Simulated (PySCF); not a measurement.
Relativistic effects on the NMR shieldings of Tc(CHO)(CO)5, C₆HO₆Tc

Geometry:
```csv
atom,x (Å),y (Å),z (Å)
Tc1,0.023,0.006,-0.309
C2,-0.039,-0.045,1.895
O3,-1.042,-0.127,2.552
H4,0.948,0.006,2.441
C5,0.009,0.037,-2.291
O6,-0.007,0.054,-3.432
C7,2.001,0.052,-0.228
O8,3.138,0.076,-0.150
C9,-1.971,-0.042,-0.182
O10,-3.102,-0.065,-0.084
C11,-0.037,1.978,-0.083
O12,-0.075,3.105,0.082
C13,0.058,-1.973,-0.148
O14,0.075,-3.105,-0.018
```

[PySCF 2.14.0: GIAO shieldings; PBE0/pcSseg-1 (x2c-TZVPall-2c with s functions decontracted on Tc), no solvent, Gaussian nuclear model, structure from PBE0-D3(BJ)/def2-SVP]

Equivalent atoms are averaged.

Isotropic shieldings, SFX2C-1e:
```tsv
atoms	σ (ppm)
Tc1	421
O3	-626.8
O6	-104.4
O8/O10/O12/O14	-94.2
C2	-76.8
C5	-35.7
C7/C9/C11/C13	-32.8
H4	17.83
```

Task: Give the shieldings of the two-component calculation and the changes.

Result: 
```json
{"atoms": "Tc1", "place against the nearest atom past Zn": "itself", "spin change": "+483", "σ, full (ppm)": "904"}
{"atoms": "O3", "place against the nearest atom past Zn": "2 bonds away", "spin change": "+1.7", "σ, full (ppm)": "-625.1"}
{"atoms": "O6", "place against the nearest atom past Zn": "2 bonds away", "spin change": "+1.3", "σ, full (ppm)": "-103.1"}
{"atoms": "O8/O10/O12/O14", "place against the nearest atom past Zn": "2 bonds away", "spin change": "+1.1", "σ, full (ppm)": "-93.1"}
{"atoms": "C2", "place against the nearest atom past Zn": "bonded", "spin change": "+8.0", "σ, full (ppm)": "-68.9"}
{"atoms": "C5", "place against the nearest atom past Zn": "bonded", "spin change": "+9.4", "σ, full (ppm)": "-26.3"}
{"atoms": "C7/C9/C11/C13", "place against the nearest atom past Zn": "bonded", "spin change": "+7.4", "σ, full (ppm)": "-25.4"}
{"atoms": "H4", "place against the nearest atom past Zn": "2 bonds away", "spin change": "-1.15", "σ, full (ppm)": "16.68"}
```

Spin change: spin–orbit X2C less spin-free X2C; at a heavy nucleus it also holds the spin-dependent field terms, which shield all compounds of the element alike (a few ppm at F already). Among H and C the largest spin change is at C5 (bonded): shielded by 9.4 ppm, so its chemical shift falls against a spin-free estimate.

Task: How much does spin–orbit coupling lower the total energy, and what happens to the HOMO–LUMO gap?

Result: With screened-nuclear spin–orbit coupling the energy falls by 8.4 eV, nearly all of it in the cores of the heavy atoms; the gap stays at 4.41 eV.

Of two timed runs behind this (inputs of 14 atoms), the shorter needed 3.9 min of wall time and the longer 14 min, on one thread of Arm Neoverse V1. The hosts were shared, so the times are rough.
